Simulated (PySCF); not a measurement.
Ligand exchange on a metal centre used in film growth or etching (Zr Cl-CH3). All species are isolated molecules in the gas phase. One relaxed conformer stands for each flexible species; it need not be the lowest.

Level of theory: B3LYP-D3(BJ)/def2-TZVP // BP86-D3(BJ)/def2-SVP run with PySCF 2.14.0. All candidates: neutral, multiplicity 1. B3LYP has the VWN-RPA correlation part, as in Gaussian. 

| Property | Result |
|---|---|
| LUMO | -2.98 eV |
| HOMO–LUMO gap | 6.45 eV |
| HOMO | -9.43 eV |

Problem. Name which member has these values.
A) [Zr(Cl)(CH3)3]
B) [Zr(Cl)2(CH3)2]
C) [Zr(Cl)4]
D) [Zr(CH3)4]

Solution. C, [Zr(Cl)4]. The others give [Zr(Cl)2(CH3)2]: -2.18 eV, 5.79 eV, -7.97 eV; [Zr(Cl)(CH3)3]: -1.76 eV, 5.83 eV, -7.58 eV; [Zr(CH3)4]: -1.03 eV, 6.16 eV, -7.18 eV
